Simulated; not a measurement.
A geometry optimisation was started from the structure below. C2H8Ge2 (intended: SMILES [GeH3]/[CH]=[CH]/[GeH3]), torsions set: H5-Ge1-C2-C3 = 60 deg, C2-C3-Ge4-H10 = 180 deg.

```xyz
12

Ge     2.3166     0.2849    -0.0589
C      0.4395     0.1947    -0.4657
C     -0.4371    -0.1919     0.4620
Ge    -2.3156    -0.2836     0.0593
H      2.8195    -1.1198     0.3608
H      3.0934     0.7619    -1.3124
H      2.5428     1.2842     1.1042
H      0.1061     0.4638    -1.4629
H     -0.1021    -0.4607     1.4588
H     -3.0868    -0.7597     1.3166
H     -2.5433    -1.2890    -1.0981
H     -2.8330     1.1152    -0.3637
```
Charge 0, spin multiplicity 1.

The numbers are results of PBE0/def2-TZVP, restricted, not measurements.

After 6 energy evaluations the energy has fallen by 0.95 kcal/mol and the intended bonds are there. The end point (C2h): saddle of order 2, 143i, 96i cm⁻¹. The set torsions now read 60, -180°. The lowest imaginary mode moves mainly H8, H9, H6, H10, H7. The symmetry of the start probably held the run here.
Pushed off the saddle, the structure relaxes by a further 2.19 kcal/mol and now the bonds are those of the previous point (now against before: another conformation, C–C–Ge–H torsions 0/120° against 60/180°). The end point (C2h): minimum. The set torsions now read 120, 120°.

Final geometry:
```xyz
12

Ge     2.3673     0.2119    -0.0528
C      0.4914    -0.1386    -0.4273
C     -0.4914     0.1385     0.4274
Ge    -2.3673    -0.2119     0.0527
H      3.1811    -1.0936    -0.1065
H      2.9531     1.1811    -1.0954
H      2.4768     0.8324     1.3498
H      0.2490    -0.5850    -1.3915
H     -0.2490     0.5849     1.3917
H     -2.9532    -1.1805     1.0957
H     -2.4766    -0.8327    -1.3496
H     -3.1811     1.0936     0.1057
```

Bonds are judged by distance (1.2 times the sum of covalent radii, 1.32 for bridging hydrogen, 1.5 where pieces are held stiffly; atoms across a flat four-ring of two O, N, S or halogen bridges, and doubly bridged s-block atoms, are not joined).
